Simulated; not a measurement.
Species: the mendelevium ion Md28+. Configuration: [Xe] 4f14 5d4 7p1 (not the ground configuration). All-electron calculation, Dirac Kohn-Sham, PBE, spin-unpolarised, spherical densities, finite nucleus; open shells are shared between the two j in proportion to 2j + 1; Fermi nuclear charge, rms radius 5.89 fm (estimated from 0.836 A^(1/3) + 0.57 fm). Program: a radial shooting solver on a logarithmic mesh with Libxc functionals.

Normalised radial functions P(r) = r R(r) (large component), r in bohr:

r,5s1/2,5p3/2,7p3/2
0.002461,0.3282,0.0246,0.0116
0.003791,0.3569,0.0513,0.0241
0.005839,0.3308,0.1026,0.0483
0.009067,0.2013,0.1953,0.0918
0.01397,-0.0572,0.3315,0.1557
0.02169,-0.3874,0.4742,0.2221
0.0334,-0.5143,0.4704,0.2185
0.05186,-0.0846,0.0958,0.0395
0.07989,0.6406,-0.5347,-0.2543
0.1231,0.4028,-0.5374,-0.2324
0.1911,-0.8862,0.5923,0.3059
0.2943,-0.3563,0.7330,0.2243
0.457,1.5452,-1.0696,-0.5590
0.7039,1.1523,-1.3986,0.3059
1.093,0.1562,-0.3143,0.2635
1.684,0.0027,-0.0105,-1.0703
2.593,0.0000,0.0000,-0.2214
4.026,0.0000,0.0000,-0.0019

5s1/2: eigenvalue -1182.5 eV, 4 radial nodes at r = 0.0129, 0.0545, 0.142, 0.318 bohr, <r> = 0.533 bohr, 90 % of the charge inside 0.746 bohr. 5p3/2: eigenvalue -977.62 eV, 3 radial nodes at r = 0.0555, 0.156, 0.359 bohr, <r> = 0.604 bohr, 90 % of the charge inside 0.846 bohr. 7p3/2: eigenvalue -372.16 eV, 5 radial nodes at r = 0.0551, 0.152, 0.330, 0.641, 1.16 bohr, <r> = 1.55 bohr, 90 % of the charge inside 2.11 bohr.

The calculation behind this took 0.15 s of wall time on one thread (processor not recorded).
